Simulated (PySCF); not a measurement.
C2H6ClFOSi, SMILES C[C@H](O)[Si@H](F)Cl. Heavy atoms are numbered as in [CH3:1][C@H:2]([OH:3])[Si@H:4]([F:5])[Cl:6]. Hydrogens are named by the atom that carries them.

The structure is a stationary point at PBE0-D3(BJ)/def2-SVP. The structure was generated by enumeration; whether it is a known compound was not checked. Other conformers were not sampled.

Computed with PBE0/def2-TZVP (PySCF).

ESP charges are fitted to the potential on shells at 1.4 to 2.0 van der Waals radii. Atomic charges (e), one atom of each kind:

| atom | ESP fit | meta-Löwdin | IAO |
|---|---|---|---|
| C1 (CH3) | -0.62 | -0.36 | -0.44 |
| C2 (CH) | 0.26 | -0.12 | -0.20 |
| O3 (OH) | -0.59 | -0.53 | -0.55 |
| Si4 (SiH) | 0.32 | 1.10 | 1.25 |
| F5 | -0.20 | -0.49 | -0.53 |
| Cl6 | -0.11 | -0.29 | -0.31 |
| H on C1 | 0.17 | 0.12 | 0.15 |
| H on C2 | 0.06 | 0.10 | 0.13 |
| H on O3 | 0.41 | 0.34 | 0.36 |
| H on Si4 | -0.04 | -0.11 | -0.15 |

Computed Mayer and Wiberg (Löwdin basis) orders of the bonds:
| bond | Mayer | Wiberg |
|---|---|---|
| C1–C2 | 0.98 | 1.30 |
| C2–O3 | 0.99 | 1.58 |
| C2–Si4 | 0.96 | 1.04 |
| Si4–F5 | 1.11 | 1.71 |
| Si4–Cl6 | 1.17 | 1.84 |
